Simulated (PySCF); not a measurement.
Ge(Me)(SH)3 (CH6GeS3), SMILES [SH][Ge]([CH3])([SH])[SH].

Geometry: B3LYP-D3(BJ)/def2-SVP. The values are those of a single conformer.

Two levels are set side by side: TDDFT-PBE/def2-SVPD (PySCF) and TDDFT-B3LYP/def2-SVPD (PySCF). Vertical, same geometry. The lowest singlet is HOMO→LUMO 96 % with PBE and HOMO→LUMO 95 % with the other functional; states are paired by order. Differences are taken from unrounded values.

| quantity | TDDFT-B3LYP |
|---|---|
| lowest singlet excitation (eV) | 4.77 |
| lowest triplet excitation (TDA) (eV) | 4.39 |

Task: What does TDDFT-PBE give, and how far is it from TDDFT-B3LYP? (The exact figures need the calculation; the answer reports its results.)

Result: 
| quantity | TDDFT-PBE | TDDFT-PBE minus TDDFT-B3LYP |
|---|---|---|
| lowest singlet excitation (eV) | 4.36 | -0.41 |
| lowest triplet excitation (TDA) (eV) | 4.04 | -0.36 |

A lower first singlet is the usual sign of a functional without exact exchange. Differences between two approximate levels are no errors against the true value.

Rough cost on one machine, each run with all the roots and properties that it gave: TDDFT-B3LYP against TDDFT-PBE about 4 times.
